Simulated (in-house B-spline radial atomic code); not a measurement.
Fl³⁺. Computed with a B-spline radial atomic code. Model: all-electron spherical atom, spin shells full or empty, radial basis limit, no spin-orbit coupling, Breit or QED, empty-state partial waves extrapolated as (l+1/2)^-4, RPA, G0W0 and static COHSEX of the highest shell as one setting changes (uncorrelated shells keep exact exchange).

Configuration taken from the isoelectronic series.

In a row where one electron alone is correlated, RPA and GW hold only self-correlation.

Without the two-electron picture change, core correlation of heavy ions comes too large.

Given: element Fl; charge 3; filled core Rn; hamiltonian one-electron scalar X2C; mean-field start HSE06; highest l of empty states 9; nuclear rms radius 6.1036 fm; highest mean-field shell 7s up.

Shell: 5f 7 7, 6d 5 5, 7s 1 0 (electrons up and down).

```csv
lowest nl shells left uncorrelated,RPA correlation energy (hartree),G0W0 level (eV),G0W0 minus most complete (meV),COHSEX level (eV),linearised minus solved G0W0 (meV)
0,-10.884,-46.434,0,-48.721,-65.7
1,-10.405,-46.434,0.2,-48.72,-65.7
2,-10.14,-46.435,-0.4,-48.722,-65.7
3,-9.4215,-46.434,0.6,-48.72,-65.7
4,-9.2076,-46.436,-1.6,-48.725,-65.8
5,-8.5365,-46.435,-0.6,-48.725,-65.7
6,-7.3921,-46.429,5,-48.715,-65.5
7,-7.1991,-46.436,-2.3,-48.733,-65.8
8,-6.6063,-46.436,-1.4,-48.738,-65.8
9,-5.5456,-46.422,11.7,-48.716,-65.3
10,-3.9847,-46.377,56.8,-48.648,-63.5
11,-3.8334,-46.392,42.3,-48.684,-64.1
12,?,?,?,?,?
13,-2.4457,-46.373,61.5,-48.649,-63.4
14,?,?,?,?,?
15,-0.88678,-46.142,292.6,-48.271,-55.7
16,-0.55225,-46.151,283.5,-48.339,-59.7
17,-0.0099404,-45.386,1048,-45.978,1.2
```

What follows for lowest nl shells left uncorrelated = 14?

RPA correlation energy -2.2555 hartree; G0W0 level -46.425 eV; G0W0 minus most complete 8.7 meV; COHSEX level -48.754 eV; linearised minus solved G0W0 -65.6 meV.

What follows for lowest nl shells left uncorrelated = 12?

RPA correlation energy -3.3362 hartree; G0W0 level -46.397 eV; G0W0 minus most complete 37 meV; COHSEX level -48.708 eV; linearised minus solved G0W0 -64.3 meV.

Timing: 18 timed runs behind this took 3.6 to 27 s of wall time each (median 14 s), on one thread of Arm Neoverse N1. The hosts were shared with other jobs, which can slow a run.
